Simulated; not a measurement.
`FCC[SiH3]` and `O[SiH2]CC[SiH3]` differ in one atom or group.

PBE0-D4/def2-TZVP geometries, multiplicity 1. Each molecule was computed in one conformer, which needn't be the lowest.

```csv
property,`FCC[SiH3]`
LUMO energy (ωB97M-V/def2-TZVPP) / eV,2.18
zero-point energy (PBE0-D4/def2-TZVP) / kJ/mol,218.2
HOMO–LUMO gap (B3LYP/def2-TZVPP) / eV,9.06
HOMO–LUMO gap (PBE/def2-TZVPP) / eV,7.33
size of the dipole moment (B3LYP/def2-TZVPP) / D,2.00
"ideal-gas entropy at 298 K and 1 bar (rigid rotor, harmonic PBE0-D4/def2-TZVP) / J/(mol·K)",319
```

What does the change do to each property? (Estimate.)

The program gave:
```tsv
property	`O[SiH2]CC[SiH3]`	shift
LUMO energy (ωB97M-V/def2-TZVPP) / eV	1.84	-0.34
zero-point energy (PBE0-D4/def2-TZVP) / kJ/mol	293.2	75.0
HOMO–LUMO gap (B3LYP/def2-TZVPP) / eV	7.88	-1.18
HOMO–LUMO gap (PBE/def2-TZVPP) / eV	6.09	-1.24
size of the dipole moment (B3LYP/def2-TZVPP) / D	1.84	-0.16
ideal-gas entropy at 298 K and 1 bar (rigid rotor, harmonic PBE0-D4/def2-TZVP) / J/(mol·K)	375	56
```

With PBE0 the HOMO rises by 0.76 eV and the LUMO falls by 0.46 eV, so the gap narrows by about 1.22 eV. PBE moves the HOMO by 0.72 eV and ωB97M-V by 0.77 eV. The zero-point energy changes by 75.0 kJ/mol with +12 modes. Dipoles are sizes alone; their direction can turn.

B3LYP here is the variant with VWN-RPA as its local correlation; programs differ in this.

Wall-clock times of runs on species here (11 to 15 atoms): PBE0-D4/def2-TZVPP single point (2 runs), 2.8 to 4.1 s each on 2 threads, plus one NVIDIA H100 GPU for one of the runs; PBE0-D4/def2-TZVP vibrational analysis (2 runs), 2.1 to 3.3 min each on 2 threads, plus one NVIDIA H100 GPU for one of the runs. They ran on AMD EPYC 7R13 or Arm Neoverse V1. The hosts and some GPUs were shared with other jobs. The program was a development build.
